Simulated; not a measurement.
Coupled-cluster diagnostics for Ga(NMe3)F3 (C3H9F3GaN).

Geometry of the singlet (PBE-D4/def2-SVP):

Cartesian coordinates in Å:
```
Ga 1.040 1.068 1.151
N -0.102 -0.104 -0.112
C -0.073 0.535 -1.449
C 0.516 -1.451 -0.137
C -1.474 -0.142 0.445
H -0.670 -0.050 -2.181
H 0.979 0.603 -1.787
H -0.480 1.559 -1.361
H 1.558 -1.357 -0.496
H 0.533 -1.852 0.893
H -0.055 -2.136 -0.802
H -1.430 -0.564 1.467
H -1.859 0.893 0.509
H -2.143 -0.760 -0.192
F 0.156 2.608 1.054
F 2.615 0.996 0.328
F 0.889 0.154 2.670
```

Correlated methods freeze 16 core orbitals; core or outer-core shells of Ga are correlated, in sets that lack core-valence functions.

Estimate the CCSD(T) correlation energy, the shares of MP2 and (T), T1 and the reference's ⟨S²⟩ for: charge 0, singlet, own geometry in def2-SVP; and the rough time on 4 threads of AMD EPYC on a shared host.


```csv
state,basis,correlation (eV),MP2 share (%),(T) share (%),T1,⟨S²⟩ (pure),wall time
"charge 0, singlet, own geometry",def2-SVP,-39.947,94.6,2.4,0.012,0.00 (0.00),5 min
```
Customary marks for T1 are 0.02 (closed shells), 0.045 (open shells) and about 0.05 (3d metals). T1 stays under 0.02 throughout.
